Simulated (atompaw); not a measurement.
## Cutoff test, einsteinium (Es), PAW (atompaw)

einsteinium (Es), PAW, made with atompaw 4.2.0.5 (LDA (PW92), scalar-relativistic). Core [Xe] 4f14 5d10 6s2, reference 5f11 6p6 6d0 7s0 7p0 (charge +2). Waves: 7s (bound, empty): rc 3.00 bohr; 7s channel at -0.8 Ry: rc 3.00 bohr; 6p (bound): rc 2.20 bohr; 7p (bound, empty): rc 3.00 bohr; 6d (bound, empty): rc 3.00 bohr; 6d channel at 3.1 Ry: rc 2.40 bohr; 5f (bound): rc 1.65 bohr; 5f channel at -0.95 Ry: rc 1.65 bohr. Local part: bessel scheme, radius 2.60 bohr. Core correction: smooth core density matched at 2.30 bohr. Augmentation charge: sinc compensation charge, radius 2.35 bohr; PAW radius 3.00 bohr; waves and projectors: custom polynom2 7 10 vanderbiltortho.

The pseudo-atom Hamiltonian at the reference potential is diagonalised in spherical Bessel functions j_l(qr) that vanish at 20 bohr, with q² up to the cutoff. All-electron valence levels (Ry): 7s -1.1534, 6p -2.8940, 7p -0.7243, 6d -0.9777, 5f -1.4175.

Task: How do the lowest levels (Ry) of each channel move with the cutoff, and are there ghosts?

Result:

```json
{"cutoff (Ry)": "8", "s #1": "-1.1530", "p #1": "-2.8455", "p #2": "-0.7224", "p #3": "-0.3310", "d #1": "-0.9609", "d #2": "-0.3624", "f #1": "-0.2984", "Σ f·Δε (mRy)": "12596.0"}
{"cutoff (Ry)": "15", "s #1": "-1.1534", "p #1": "-2.8926", "p #2": "-0.7240", "p #3": "-0.3314", "d #1": "-0.9746", "d #2": "-0.3647", "f #1": "-0.9604", "Σ f·Δε (mRy)": "5032.1"}
{"cutoff (Ry)": "25", "s #1": "-1.1534", "p #1": "-2.8939", "p #2": "-0.7242", "p #3": "-0.3315", "d #1": "-0.9771", "d #2": "-0.3649", "f #1": "-1.3914", "Σ f·Δε (mRy)": "282.8"}
{"cutoff (Ry)": "35", "s #1": "-1.1534", "p #1": "-2.8939", "p #2": "-0.7243", "p #3": "-0.3315", "d #1": "-0.9775", "d #2": "-0.3649", "f #1": "-1.4002", "Σ f·Δε (mRy)": "185.2"}
{"cutoff (Ry)": "50", "s #1": "-1.1534", "p #1": "-2.8940", "p #2": "-0.7243", "p #3": "-0.3315", "d #1": "-0.9777", "d #2": "-0.3649", "f #1": "-1.4053", "Σ f·Δε (mRy)": "129.0"}
{"cutoff (Ry)": "70", "s #1": "-1.1534", "p #1": "-2.8940", "p #2": "-0.7243", "p #3": "-0.3315", "d #1": "-0.9777", "d #2": "-0.3649", "f #1": "-1.4074", "Σ f·Δε (mRy)": "105.8"}
{"cutoff (Ry)": "100", "s #1": "-1.1534", "p #1": "-2.8940", "p #2": "-0.7243", "p #3": "-0.3315", "d #1": "-0.9777", "d #2": "-0.3649", "f #1": "-1.4090", "Σ f·Δε (mRy)": "88.1"}
{"cutoff (Ry)": "140", "s #1": "-1.1534", "p #1": "-2.8940", "p #2": "-0.7243", "p #3": "-0.3315", "d #1": "-0.9777", "d #2": "-0.3649", "f #1": "-1.4107", "Σ f·Δε (mRy)": "69.5"}
{"cutoff (Ry)": "180", "s #1": "-1.1534", "p #1": "-2.8940", "p #2": "-0.7243", "p #3": "-0.3315", "d #1": "-0.9777", "d #2": "-0.3649", "f #1": "-1.4136", "Σ f·Δε (mRy)": "38.1"}
{"cutoff (Ry)": "260", "s #1": "-1.1534", "p #1": "-2.8940", "p #2": "-0.7243", "p #3": "-0.3315", "d #1": "-0.9777", "d #2": "-0.3649", "f #1": "-1.4159", "Σ f·Δε (mRy)": "12.3"}
{"cutoff (Ry)": "400", "s #1": "-1.1534", "p #1": "-2.8940", "p #2": "-0.7243", "p #3": "-0.3315", "d #1": "-0.9777", "d #2": "-0.3649", "f #1": "-1.4170", "Σ f·Δε (mRy)": "0.0"}
```

Result: no extra level below or beside the all-electron valence levels (s, p, d, f tested); 10 mRy is reached at 300 Ry and 1 mRy at over 300 Ry.

The atompaw run behind this took 16 s on one thread (processor not recorded).
